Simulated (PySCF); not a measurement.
**Nuclear quadrupole coupling in `FC(F)(F)S[BH2-][n+]1ccccc1`**

Species: C6H7BF3NS.
Structure used (PBE0-D3(BJ)/def2-SVP), in Å, numbered top down from 1:
```
atom  x, y, z in Å
F1     3.7814    0.8577    1.0465
C2     3.3131   -0.0014    0.1448
F3     4.3586   -0.5307   -0.4895
F4     2.7421   -1.0038    0.8510
S5     2.2030    0.7428   -1.0554
B6     0.8233    1.4238    0.0612
N7    -0.4451    0.4298    0.0714
C8    -1.6711    0.9694    0.1294
C9    -2.8125    0.1869    0.2112
C10   -2.6776   -1.1995    0.2289
C11   -1.4003   -1.7490    0.1649
C12   -0.3039   -0.9029    0.0839
H13    1.1965    1.5283    1.2136
H14    0.4195    2.4676   -0.4157
H15   -1.7033    2.0599    0.1032
H16   -3.7915    0.6665    0.2518
H17   -3.5581   -1.8433    0.2883
H18   -1.2415   -2.8283    0.1744
H19    0.7215   -1.2689    0.0216
```

Field gradients from the PBE0/pcSseg-1 density (PySCF, non-relativistic), principal values in atomic units, ordered |Vxx| ≤ |Vyy| ≤ |Vzz|:

```tsv
atom	Vxx	Vyy	Vzz
S5	-0.2822	-2.3107	2.5929
B6	0.0147	0.1943	-0.2090
N7	0.2086	0.2469	-0.4555
```

**Question.** Find the asymmetry η = (Vxx − Vyy)/Vzz and the couplings χ = eQV/h (234.96 MHz × Q in barn × V in au), with Q(33S) = −0.0678 b, Q(11B) = 0.04059 b, Q(14N) = 0.02044 b.

**Answer.** 
```csv
atom,environment,nucleus,η,χzz (MHz),χxx (MHz),χyy (MHz)
S5,sulfur bonded to B and C,33S,0.78,-41.31,4.50,36.81
B6,four-coordinate boron,11B,0.86,-1.993,0.141,1.853
N7,nitrogen bonded to B and 2 C,14N,0.08,-2.188,1.002,1.186
```

**Question.** What is Vzz at B6 in SI units (1 au = 9.71736 × 10²¹ V/m²)?

**Answer.** -0.2090 au = -2.031 × 10²¹ V/m².

**Question.** And the gradient at the other heavy atoms, for which no coupling is worked out here?

**Answer.** 
```csv
atom,environment,Vzz (au),η
F1,fluorine of a CF3 group,2.935,0.05
C2,CF3 carbon,-0.338,0.12
F3,fluorine of a CF3 group,2.937,0.03
F4,fluorine of a CF3 group,2.866,0.02
C8,aromatic CH next to a ring nitrogen,0.333,0.91
C9,aromatic CH carbon,0.314,0.06
C10,aromatic CH carbon,0.423,0.08
C11,aromatic CH carbon,0.321,0.04
C12,aromatic CH next to a ring nitrogen,0.367,0.92
```

**Question.** What couplings would deuterons (Q(2H) = 0.00286 b) have in place of the hydrogens, at this geometry?

**Answer.** 
```
atom  bonded to  bond length (Å)  Vzz (au)     η  χzz (kHz)
 H13         B6            1.216    0.1964  0.06        132
 H14         B6            1.217    0.1944  0.11        131
 H15         C8            1.091    0.2928  0.07        197
 H16         C9            1.091    0.3024  0.07        203
 H17        C10            1.092    0.2990  0.05        201
 H18        C11            1.091    0.3019  0.07        203
 H19        C12            1.091    0.2849  0.09        191
```

Isolated species at its PBE0-D3(BJ)/def2-SVP geometry (one conformer only). These gradients aren't converged with respect to the basis.

Cost: the PBE0/pcSseg-1 NMR shielding run behind this (19 atoms in its input) needed 51 s of wall time on one thread of Arm Neoverse V2, with a peak memory of 1.3 GiB. The host was shared, so the time is rough.
